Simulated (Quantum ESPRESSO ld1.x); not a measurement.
Values are calculated unless marked as measured or tabulated.
Species: the thorium ion Th4+. Configuration: [Rn] (the NIST ground configuration). Level of theory: non-relativistic Kohn-Sham, PBE, spin-unpolarised, spherical densities, point nucleus; relativity is left out, which matters for an element this heavy (ld1.x of Quantum ESPRESSO 7.5).

Radial electron density D(r) = 4 pi r^2 rho(r):

```
   r/bohr * D(r) (the largest magnitude, 163, reaches the edge; | marks zero)
0.0009999 | *
 0.001344 |  *
 0.001808 |    *
  0.00243 |       *
 0.003241 |            *
 0.004358 |                  *
 0.005859 |                          *
 0.007877 |                                 *
  0.01051 |                                     *
  0.01412 |                                      *
  0.01899 |                                    *
  0.02533 |                                    *
  0.03405 |                                             *
  0.04578 |                                                      *
  0.06156 |                                                     *
   0.0821 |                                               *
   0.1104 |                                                   *
   0.1484 |                                                   *
   0.1995 |                                    *
   0.2661 |                                    *
   0.3578 |                                    *
    0.481 |                  *
   0.6467 |           *
   0.8626 |         *
     1.16 |    *
    1.559 |  *
     2.08 | *
    2.796 *
    3.759 *
    5.054 *
```

D(r) has 4 maxima, at r = 0.0126, 0.0516, 0.130, 0.312 bohr, and minima at 0.0214, 0.0861, 0.229 bohr, inside which lie 1.91, 11.42, 30.77 electrons.

Cost: the calculation behind this took 0.82 s of wall time on one thread (processor not recorded).
